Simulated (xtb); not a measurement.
The aim was a calculation of C3H5 (SMILES [CH2]C=C), doublet, geometry from GFN2-xTB, atoms displaced at random by about 0.06 Å a coordinate with GFN2-xTB (xtb).

Here is a job for xtb.
```
$ xtb mol.xyz --gfn 2 --chrg 0 --uhf 1 --opt --alpb aceotnitrile --json

# file mol.xyz
8

C     -0.69866365     0.54545638    -0.88628339
C      0.03990292    -0.42842936    -0.16239700
C      0.56494939    -0.18444031     1.07765273
H     -1.18300823     0.25098251    -1.82131520
H     -0.88858536     1.36505467    -0.45234383
H      0.30685970    -1.33455639    -0.67524841
H      1.27370187    -0.82145498     1.61146442
H      0.61800557     0.94968114     1.33406071
```

The log (banner, timings and long lists left out):

```
   ID    Z sym.   atoms
    1    6 C      1-3
    2    1 H      4-8

           -------------------------------------------------
          |                Calculation Setup                |
           -------------------------------------------------

########################################################################
[ERROR] Program stopped due to fatal error
-2- Could not setup defaults
-1- solv_model_loadInternalParam: solvent: 'aceotnitrile' is not parametrized
########################################################################
```

Q: Why isn't this the intended calculation, and what should change?

A: The solvent name is misspelt. The program stops before any SCF cycle: `-1- solv_model_loadInternalParam: solvent: 'aceotnitrile' is not parametrized`. Mend: a solvent from the ALPB list, or none as in the mended run.
```diff
-$ xtb mol.xyz --gfn 2 --chrg 0 --uhf 1 --opt --alpb aceotnitrile --json
+$ xtb mol.xyz --gfn 2 --chrg 0 --uhf 1 --opt --json
```
The mended run converges to -8.86966 Eh.
